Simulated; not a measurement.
Reactions of GeH4S3 (`[SH][GeH]([SH])[SH]`).

Gas-phase electronic energies from the program, PBE0-D4/def2-TZVP geometries. CCSD(T)/CBS is the MP2 limit (def2-TZVPP, def2-QZVPP) plus CCSD(T) − MP2 in def2-TZVPP, frozen cores. This one scheme is used for every species, atoms too. Functionals use def2-TZVPP. Open shells (•) are unrestricted, without spin–orbit coupling. Spin–orbit coupling would lower the free atoms: a little for Cl. Elements past krypton have def2 core potentials. For Ge, Se, Sn outer-core shells are correlated without core-valence functions, so the limit isn't a true one: a few kJ/mol of doubt a bond, and 10 to 20 or more in all where bonds break to atoms. Scalar relativity is left out up to krypton. Each species was taken in one conformer, which may not be the lowest.

```csv
reaction,PBE0-D4 (kJ/mol),B2PLYP (kJ/mol),ωB97M-V (kJ/mol)
`[SH][GeH]([SH])[SH]` + `[CH3]`• → `[SH][Ge]([SH])[SH]`• + CH₄,-133,-132,-131
`[SH][GeH]([SH])[SH]` + Cl• → `[SH][Ge]([SH])[SH]`• + HCl,-114,-105,-108
`[SH][GeH]([SH])[SH]` + `C=[CH][SnH2][F]` → `[F][Ge]([SH])([SH])[SH]` + `C=[CH][SnH3]`,-7,-6,-8
`[SH][GeH]([SH])[SH]` + `SBCl` → `[SH][GeH2][SH]` + `SB(S)Cl`,-11,-8,-9
`[SH][GeH]([SH])[SH]` + `[CH3][GeH]([Cl])[SeH]` → `[SH][Ge]([SH])([SH])[Cl]` + `[CH3][GeH2][SeH]`,5,6,6
`[SH][GeH]([SH])[SH]` + `BN[SiH2][SiH3]` → `[SH][GeH2][SH]` + `BN[SiH]([SiH3])S`,-19,-15,-20
```

Question: Give the CCSD(T)/CBS values in the same order. (An estimate is asked.)

Answer: The calculation gave: -121, -99, -1, -8, 7, -19 kJ/mol.

Largest T1 diagnostic: 0.015, for `[SH][Ge]([SH])[SH]`•.

Wall-clock times of runs on species here (2 to 13 atoms): PBE0-D4/def2-TZVPP single point (16 runs), 0.2 to 17 s each; PBE0-D4/def2-TZVP vibrational analysis (14 runs), 1.5 s to 6.2 min each. They ran on 2 to 4 threads of various AMD EPYC, Arm Neoverse and Intel Xeon processors (where recorded). Some hosts were shared with other jobs. The program was a development build.
